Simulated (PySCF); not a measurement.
The aim was a calculation of C3H13BSi2, singlet, at a GFN2-xTB geometry with CASSCF(6,7)/STO-3G in PySCF.

PySCF was given this input:
```python
from pyscf import gto, scf, mcscf
import numpy

mol = gto.M(
    atom='''
Si    1.81124652   -0.65514099    0.04915039
C     2.24035013    0.75854894   -1.15044197
Si   -0.12985056   -0.12693126    1.22447274
B    -1.61732572    0.17227303   -0.01458306
C    -1.92381043    1.61329812   -0.57762674
C    -2.46417328   -1.04210882   -0.55815403
H     1.66316644   -1.87035627   -0.77106263
H     3.00062877   -0.89070244    0.87982572
H     2.40506957    1.68998388   -0.61584848
H     3.14112293    0.54461242   -1.71805883
H     1.43772472    0.92797979   -1.86348172
H     0.17680683    1.03164540    2.09059716
H    -0.35435291   -1.20922452    2.20411472
H    -1.05246378    2.26552327   -0.61887623
H    -2.39789877    1.61730172   -1.55865101
H    -2.62718595    2.09917158    0.10261808
H    -1.90331005   -1.50185679   -1.37554769
H    -2.62360559   -1.83144146    0.17487741
H    -3.43281527   -0.76341941   -0.97097843
''',
    basis='sto-3g',
    verbose=4,
)

mf = scf.RHF(mol)
mf.kernel()
mc = mcscf.CASSCF(mf, 52, 6)
mc.fix_spin_(ss=0.0)
mc.kernel()
occ = numpy.linalg.eigvalsh(mc.fcisolver.make_rdm1(mc.ci, mc.ncas, mc.nelecas))[::-1]
ss = mc.fcisolver.spin_square(mc.ci, mc.ncas, mc.nelecas)[0]
print('natural occupations', occ.round(4), ' <S^2>', round(ss, 4))
```

What the program printed (banner, timings and long lists left out):

```

******** <class 'pyscf.scf.hf.RHF'> ********
method = RHF
initial guess = minao
damping factor = 0
level_shift factor = 0
DIIS = <class 'pyscf.scf.diis.CDIIS'>
diis_start_cycle = 1
diis_space = 8
diis_damp = 0
SCF conv_tol = 1e-09
SCF conv_tol_grad = None
SCF max_cycles = 50
direct_scf = True
direct_scf_tol = 1e-13
Set gradient conv threshold to 3.16228e-05
Initial guess from minao.
init E= -715.356275113783
  HOMO = -0.24409356541443  LUMO = 0.07184480800938  gap/eV = 8.59712
cycle= 1 E= -715.378608667534  delta_E= -0.0223  |g|= 0.277  |ddm|= 4.66
  HOMO = -0.288010755156583  LUMO = 0.232713079981494  gap/eV = 14.16962
cycle= 2 E= -715.41483458224  delta_E= -0.0362  |g|= 0.0689  |ddm|= 0.549
  HOMO = -0.300473790140227  LUMO = 0.23588887530392  gap/eV = 14.59517
cycle= 3 E= -715.417526779245  delta_E= -0.00269  |g|= 0.0144  |ddm|= 0.163
  HOMO = -0.300864665055568  LUMO = 0.238084033305081  gap/eV = 14.66554
cycle= 4 E= -715.417623278547  delta_E= -9.65e-05  |g|= 0.00185  |ddm|= 0.0293
  HOMO = -0.30059817094774  LUMO = 0.238772235170763  gap/eV = 14.67702
cycle= 5 E= -715.417626221736  delta_E= -2.94e-06  |g|= 0.00042  |ddm|= 0.00461
  HOMO = -0.300707164189166  LUMO = 0.238768310811249  gap/eV = 14.67988
cycle= 6 E= -715.417626390448  delta_E= -1.69e-07  |g|= 0.000132  |ddm|= 0.00106
  HOMO = -0.300719963495064  LUMO = 0.238782056572426  gap/eV = 14.68060
cycle= 7 E= -715.417626414148  delta_E= -2.37e-08  |g|= 4.79e-05  |ddm|= 0.000408
  HOMO = -0.300709866499309  LUMO = 0.238787027770204  gap/eV = 14.68046
cycle= 8 E= -715.417626417749  delta_E= -3.6e-09  |g|= 1.3e-05  |ddm|= 0.000176
  HOMO = -0.30071100283393  LUMO = 0.238782886793438  gap/eV = 14.68038
cycle= 9 E= -715.417626418012  delta_E= -2.63e-10  |g|= 1.52e-06  |ddm|= 5.56e-05
  HOMO = -0.300710910624593  LUMO = 0.238783473304018  gap/eV = 14.68039
Extra cycle  E= -715.417626418015  delta_E= -3.18e-12  |g|= 6.3e-07  |ddm|= 3.06e-06
converged SCF energy = -715.417626418015
Traceback (most recent call last):
  File "input.py", line 34, in <module>
  File "site-packages/pyscf/mcscf/mc1step.py", line 870, in kernel
  File "site-packages/pyscf/mcscf/casci.py", line 878, in check_sanity
AssertionError
```

### Question
Diagnose this run.

### Answer
The active space reaches past the basis. The run stops with an error: `AssertionError`. Mend: 7 orbitals.
```diff
 mf.kernel()
-mc = mcscf.CASSCF(mf, 52, 6)
+mc = mcscf.CASSCF(mf, 7, 6)
 mc.fix_spin_(ss=0.0)
```
The mended run converges to -715.46058 Eh.
